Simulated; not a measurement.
Results of a calculation; reference values are marked as such.
The mean radii <r> (bohr) of the occupied orbitals of an atom or ion are listed with their occupations. Code: a radial shooting solver on a logarithmic mesh with Libxc functionals. Model: scalar-relativistic Kohn-Sham, r2SCAN, spin-unpolarised, spherical densities, finite nucleus; meta-GGA in the generalised Kohn-Sham scheme; Fermi nuclear charge, rms radius of each element as measured or else 0.836 A^(1/3) + 0.57 fm.

orbital  occ.      <r>
1s          2  0.01142
2s          2  0.04748
2p          6  0.04575
3s          2   0.1172
3p          3   0.1213

Name the element and its charge.

Answer. Z = 103, lawrencium, charge +88: Lr88+ in [Ne] 3s2 3p3. The 1s radius gives Z: for a bare nucleus <r> = (2 gamma + 1)/(2Z) with gamma = sqrt(1 - (Z/c)^2), 0.01126 bohr for Z = 103, and screening makes it slightly larger (0.01142 here). The occupations add up to 15, and the charge is Z minus that.

The calculation behind this took 0.05 s (wall time) on one thread (processor not recorded).
